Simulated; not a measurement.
Energy profile

The step: CH₃FSn ([CH3][Sn][F]) + CH₄ → C₂H₆Sn ([CH3][Sn][CH3]) + HF; bonds formed: Sn1–C5, F2–H3; bonds broken: Sn1–F2, H3–C5 (atoms numbered as in the saddle structure below).

Sn1  (1.237, -0.301, -0.799)
F2  (-0.355, -1.936, -0.613)
H3  (-0.765, -0.923, -0.786)
C4  (1.170, 0.010, 1.361)
C5  (-0.987, 0.506, -1.067)
H6  (1.221, 1.081, 1.579)
H7  (0.245, -0.389, 1.782)
H8  (2.022, -0.472, 1.846)
H9  (-1.898, 0.338, -0.476)
H10  (-0.629, 1.480, -0.711)
H11  (-1.260, 0.605, -2.117)
(Å)

Electronic energies by CCSD(T) at an estimated basis limit (MP2 extrapolated from triple and quadruple zeta, plus CCSD(T) − MP2 in triple zeta), on PBE0-D4/def2-TZVP structures; C2H7FSn, closed shell; no counterpoise correction. Program: an electronic-structure code. Basis: def2-TZVPP and def2-QZVPP. Cores are frozen in the correlated methods. Filled d shells of the heavier atoms are correlated. Core potentials replace the inner electrons of the atoms past krypton. The def2 sets are not built for correlating such inner shells, so the correlated values are less sure here. Extrapolation: Hartree–Fock as exp(−7.88 √X), correlation as X^−2.97.

Question: Give the profile in kJ/mol, counted from the separated reactants. (An estimate is asked for; the value comes from the calculation.)

Answer: By the calculation:
```tsv
point	kJ/mol
separated: CH3FSn (linked as [CH3][Sn][F]; Sn1, F2, C4, H6, H7, H8; singlet) + CH4 (H3, C5, H9, H10, H11; singlet)	0.0
start structure	-12.6
saddle	144.1
end structure	112.6
separated: C2H6Sn (linked as [CH3][Sn][CH3]; Sn1, C4, C5, H6, H7, H8, H9, H10, H11; singlet) + HF (F2, H3; singlet)	135.6
```

T1 diagnostic: at most 0.016. The restricted Hartree–Fock reference is unstable towards an unrestricted one at one or more of these structures. The start structure is not quite a true minimum (one mode of 28i cm⁻¹).

For scale, one of the runs: CCSD(T)/def2-TZVPP, 241 basis functions, launched by `dft run in.yaml --threads 8 --pin off --events-out ev --progress --plain --max-ram 19148MiB`. Time: 23 s of wall clock on 8 CPU threads of an Intel Xeon 6975P-C; the host was shared. Peak host memory: 5.7 GiB.
